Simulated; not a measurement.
Species: the praseodymium ion Pr22+. Configuration: [Kr] 4d1.

Calculated with a radial shooting solver on a logarithmic mesh with Libxc functionals: Dirac Kohn-Sham, AM05, spin-unpolarised, spherical densities, point nucleus; open shells are shared between the two j in proportion to 2j + 1.

Energy parts (hartree):
total: -9028.6001
kinetic: 9727.0999
electron-nucleus: -21162.5210
Hartree: 2593.8233
exchange-correlation: -187.0023

Orbitals (lengths in bohr, moments of r in powers of bohr):
orbital  occ.  eigenvalue (hartree)      <r>
1s1/2       2             -1557.425  0.02411
2s1/2       2             -270.1744   0.1026
2p1/2       2             -256.7294  0.08603
2p3/2       4             -239.0177  0.09232
3s1/2       2             -75.70807   0.2703
3p1/2       2             -70.02329   0.2596
3p3/2       4             -66.44824   0.2716
3d3/2       4             -56.60792   0.2420
3d5/2       6             -55.82901   0.2457
4s1/2       2             -30.70658   0.5768
4p1/2       2             -28.45820   0.5821
4p3/2       4             -27.49451   0.6014
4d3/2     0.4             -23.75577   0.6074
4d5/2     0.6             -23.55833   0.6130
5s1/2       0             -16.36796    1.034
5p1/2       0             -15.37810    1.059
5p3/2       0             -15.00238    1.085

The highest occupied level is 4d5/2 at -641.05 eV. For comparison, the ionisation energy in NIST's Atomic Spectra Database is 663 eV (theoretical). In exact Kohn-Sham theory the highest level is minus the ionisation energy, but local and semilocal functionals leave it too shallow, through self-interaction and a potential that decays too fast; potentials with the right tail come closer. Summed over all electrons, <r^2> = 5.025 bohr^2, which gives a Langevin (diamagnetic) susceptibility term of -3.98 x 10^-6 cm^3/mol. The density falls to 0.001 e/bohr^3 at r = 1.47 bohr.

Beside tabulated values, note that spin-unpolarised runs miss the spin-polarisation part of the exchange energy of open shells.

Cost: the calculation behind this took 0.17 s of wall time on one thread (processor not recorded).
